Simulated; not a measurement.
Input (wB97X/def2-TZVPD):

Input:
```yaml
crystal:
  periodic: [false, false, false]
  atoms:
    - {symbol: Al, position_ang: [-0.00000000, -0.00000000, -1.22411171]}
    - {symbol: Cl, position_ang: [0.00000000, 0.00000000, 0.93608542]}
basis:
  gaussian:
    orbitals: def2-TZVPD
hamiltonian:
  xc: {name: wB97X}
total_charge: -1
magnetization: {spin_polarized: true, initial_magnetization: 1}
```

Output:

```
WARN dft: RAYON_NUM_THREADS=1 ignored (pool sized by the plan → 1); use --threads N
Functional definition: wB97X
integrals: 0.03 GiB planned
562 factors; their error is unknown
integrals: 0.06 GiB planned
137 factors; integrals over basis functions are off by at most 2.8e-4 eV
mean field: 0.39 GiB planned
mean field evaluation 1: about -19119.7312 eV, gradient 1.4e1 eV
mean field evaluation 2: about -19120.6422 eV, gradient 1.1e1 eV
mean field evaluation 4: about -19121.0998 eV, gradient 5.7e-1 eV
mean field evaluation 8: about -19121.1414 eV, gradient 3.5e-2 eV
mean field evaluation 16: about -19121.1414 eV, gradient 1.4e-4 eV
mean field -19121.14144059 eV, -702.6889871667 hartree, gradient 3.3e-5 eV, S^2 0.758509; 1 other end points of the search recorded, 0 dependent functions left out
reference -19121.14141591 eV, -702.6889862594 hartree; 16, 15 occupied and 73, 74 virtual orbitals, 562 factors
Total energy: -19121.14141591 eV, -702.6889862594 hartree
```
